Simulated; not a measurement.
Reactions of `[OH][GeH2][CH2][SiH](O)F`.

Computed with an electronic-structure code on PBE0-D4/def2-TZVP structures; ΔE is electronic, products minus reactants. CBS: MP2 limit from def2 TZ/QZ plus the TZ coupled-cluster correction, frozen cores. This one scheme is used for every species. DFT in def2-TZVPP. B3LYP here is the variant with VWN-RPA as its local correlation; programs differ in this. For Ge outer-core shells are correlated without core-valence functions, which leaves a few kJ/mol of doubt a bond. Scalar relativity is left out up to krypton. Each species was taken in one conformer, which may not be the lowest.

| reaction | CCSD(T)/CBS(def2) (kJ/mol) |
| --- | --- |
| `[OH][GeH2][CH2][SiH](O)F` + `OC=C(F)F` → `O[SiH2][CH2][GeH2][OH]` + `OC(F)=C(F)F` | 253 |
| `[OH][GeH2][CH2][SiH](O)F` + `O[SiH2]SS` → `[OH][GeH2][S]S` + `O[SiH2]C[SiH](O)F` | ? |
| `[OH][GeH2][CH2][SiH](O)F` + `[SiH3]Cl` → `[OH][GeH2][SiH3]` + `O[SiH](F)CCl` | 181 |
| `[OH][GeH2][CH2][SiH](O)F` + `[OH][GeH2][O][SiH](O)O` → `O[SiH](O)O[SiH](O)F` + `[OH][GeH2][CH2][GeH2][OH]` | -53 |
| `[OH][GeH2][CH2][SiH](O)F` + `O[SiH2]F` → `[OH][GeH2][F]` + `O[SiH2]C[SiH](O)F` | 79 |

(1) Fill in the missing values. (Estimate.)

Largest T1 diagnostic: 0.013, for `OC(F)=C(F)F`.

Answers

(1) Computed: `[OH][GeH2][CH2][SiH](O)F` + `O[SiH2]SS` → `[OH][GeH2][S]S` + `O[SiH2]C[SiH](O)F`: +9.1 kJ/mol.

Wall times of runs on species here (5 to 13 atoms): PBE0-D4/def2-TZVPP single point (15 runs), 1.1 to 14 s each on 2 to 4 threads, plus one NVIDIA H100 GPU for 6 of the runs; PBE0-D4/def2-TZVP vibrational analysis (9 runs), 13 s to 2.2 min each on 2 to 4 threads. They ran on AMD EPYC 7R13 or Arm Neoverse V1 (where recorded). Some hosts and some GPUs were shared, and the program was a development build.
